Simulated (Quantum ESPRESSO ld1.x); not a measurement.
Po III, 82 electrons, occupied as [Hg] 6p2 (the NIST ground configuration).

Calculated with ld1.x of Quantum ESPRESSO 7.5: non-relativistic Kohn-Sham, LDA (Slater exchange, Perdew-Wang correlation), spin-polarised, spherical densities, point nucleus; open shells are filled with parallel spins first; relativity is left out, which matters for an element this heavy.

Energy parts (Ry):
| part | energy |
|---|---|
| total | -41340.5326 |
| kinetic | 41327.7085 |
| electron-nucleus | -98226.0957 |
| Hartree | 16292.4825 |
| exchange-correlation | -734.6278 |

Orbitals (lengths in bohr, moments of r in powers of bohr; r(90%) holds 90 % of the orbital's charge):
orbital,occ.,eigenvalue (Ry),<1/r>,<r>,<r^2>,r(90%)
1s up,1,-6103.31,83.40,0.01802,0.0004340,0.0320
1s down,1,-6103.31,83.40,0.01802,0.0004340,0.0320
2s up,1,-1035.88,19.69,0.07571,0.006715,0.116
2s down,1,-1035.88,19.69,0.07571,0.006715,0.116
2p up,3,-998.876,19.74,0.06390,0.004941,0.103
2p down,3,-998.874,19.74,0.06390,0.004941,0.103
3s up,1,-250.896,7.677,0.1901,0.04113,0.277
3s down,1,-250.895,7.677,0.1901,0.04113,0.277
3p up,3,-233.126,7.639,0.1807,0.03770,0.269
3p down,3,-233.124,7.639,0.1807,0.03770,0.269
3d up,5,-199.841,7.580,0.1572,0.02881,0.243
3d down,5,-199.840,7.580,0.1572,0.02881,0.243
4s up,1,-58.1730,3.402,0.4135,0.1924,0.590
4s down,1,-58.1698,3.402,0.4135,0.1924,0.590
4p up,3,-50.2906,3.320,0.4153,0.1955,0.600
4p down,3,-50.2873,3.320,0.4153,0.1955,0.600
4d up,5,-35.6745,3.152,0.4174,0.2005,0.619
4d down,5,-35.6710,3.152,0.4174,0.2005,0.619
4f up,7,-15.7408,2.860,0.4204,0.2095,0.660
4f down,7,-15.7371,2.860,0.4203,0.2094,0.660
5s up,1,-11.3788,1.486,0.9017,0.9099,1.28
5s down,1,-11.3698,1.486,0.9014,0.9090,1.28
5p up,3,-8.63409,1.384,0.9601,1.037,1.38
5p down,3,-8.62370,1.384,0.9593,1.035,1.38
5d up,5,-4.09362,1.134,1.154,1.530,1.72
5d down,5,-4.07361,1.138,1.149,1.514,1.70
5f up,0,-0.45448,0.3485,3.753,17.16,6.10
5f down,0,-0.39684,0.3135,4.248,22.17,6.97
6s up,1,-2.22542,0.5782,2.193,5.371,3.13
6s down,1,-2.13242,0.5818,2.187,5.352,3.14
6p up,2,-1.60113,0.4979,2.527,7.149,3.64
6p down,0,-1.50472,0.4967,2.542,7.261,3.68
7s up,0,-0.72495,0.2687,4.754,25.19,6.71
7s down,0,-0.69387,0.2595,4.892,26.64,6.90

The highest occupied level is 6p up at -21.784 eV. The density falls to 0.001 e/bohr^3 at r = 4.12 bohr. For comparison, the ionisation energy in NIST's Atomic Spectra Database is 27 eV (semi-empirical). In exact Kohn-Sham theory the highest level is minus the ionisation energy, but local and semilocal functionals leave it too shallow, through self-interaction and a potential that decays too fast; potentials with the right tail come closer. Summed over all electrons, <r^2> = 55.41 bohr^2, which gives a Langevin (diamagnetic) susceptibility term of -43.9 x 10^-6 cm^3/mol.

Run on one thread of a shared host, so times are rough (Intel(R) Xeon(R) Processor @ 2.60GHz): 0.76 s of CPU time, 0.8 s wall, 29 iterations on 2005 mesh points.
